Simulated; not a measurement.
Correlation energies from several functionals, in hartree. Species: N3+ [He] 2s2; N4+ [He] 2s1; Ra+ [Rn] 7s1; Sr2+ [Kr]; Cm16+ [Hg]. All-electron calculation, non-relativistic Kohn-Sham, exchange-only PBE, spin-polarised, spherical densities, point nucleus. Program: a radial shooting solver on a logarithmic mesh with Libxc functionals. Every spin shell is full or empty, so the densities are truly spherical. Functionals are evaluated on that one density, not self-consistently.

\begin{tabular}{lrrrrr}
functional & N3+ & N4+ & Ra+ & Sr2+ & Cm16+ \\ \hline
PW92 & -0.29199 & -0.21461 & -9.1456 & -3.3781 & -9.1570 \\
PZ & -0.29158 & -0.21381 & -9.1564 & -3.3762 & -9.1730 \\
Chachiyo & -0.28607 & -0.21098 & -9.0492 & -3.3309 & -9.0756 \\
PBE & -0.098427 & -0.056891 & -5.4029 & -1.8140 & -5.2891 \\
PBEsol & -0.12162 & -0.073701 & -6.0428 & -2.0707 & -5.9168 \\
LYP & -0.12007 & -0.074518 & -4.7311 & -1.7928 & -4.5869 \\
AM05 & -0.25611 & -0.18783 & -8.6300 & -3.1257 & -8.6588 \\
SCAN & -0.099890 & -0.055974 & -5.4374 & -1.8046 & -5.3102 \\
B95 & -0.12475 & -0.077193 & -6.7345 & -2.1981 & -6.8018 \\
\end{tabular}

Cost: 5 timed runs behind this took 0.12 to 0.45 s of wall time each (median 0.25 s), on one thread (processor not recorded).
